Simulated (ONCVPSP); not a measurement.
**Configuration tests for Sc (ONCV)**

- Element: Sc (Z = 21)
- Generator: ONCVPSP 4.0.1
- Type: optimised norm-conserving Vanderbilt (ONCV)
- Functional: PBE
- Relativity: scalar-relativistic
- Frozen core: [Ne] 3s2
- Valence charge: 9
- Reference configuration: 3p6 3d1 4s2
- Partial waves: 4s: rc 2.90 bohr, ncon 4, nbas 8, qcut 1.8 1/bohr, 2 projectors, debl 2.5 Ha; 3p: rc 1.35 bohr, ncon 4, nbas 9, qcut 10.9 1/bohr, 3 projectors, debl 3.6 Ha; 3d: rc 1.70 bohr, ncon 4, nbas 8, qcut 11.1 1/bohr, 3 projectors, debl 0.4 Ha
- Local potential: polynomial inside 0.90 bohr (lpopt 3, dvloc0 -1 Ha)
- Core correction: Teter function, fcfact 3.5, rcfact 1.8

Energies are relative to the spin-unpolarised reference configuration 3p6 3d1 4s2; without spin polarisation the order of configurations can differ from experiment. Not all tests gave a result: 1 of 4 tests not solved or not reliable.

```csv
valence configuration,charge,ΔE all-electron (eV),error AE − PS (meV)
3p6 3d1 4s1,+1,6.897,-0.4
3p6 3d1 4s0,+2,19.665,+16
3p6 3d1 4s1.5,+0.5,2.754,-0.4
```

Levels in the configuration 3p6 3d1 4s1:

```json
{"level": "3p", "all-electron (eV)": "-40.620", "pseudo (eV)": "-40.555"}
{"level": "3d", "all-electron (eV)": "-9.968", "pseudo (eV)": "-9.930"}
{"level": "4s", "all-electron (eV)": "-9.728", "pseudo (eV)": "-9.725"}
```

Note: ghosts flagged at negative energy: s at -58.3 eV; GHOST(+) flagged for d at 102.4 eV. A true bound ghost makes a file unfit for plane-wave use.

Cost: the ONCVPSP run behind this needed 9.7 s of wall time on one thread (processor not recorded).
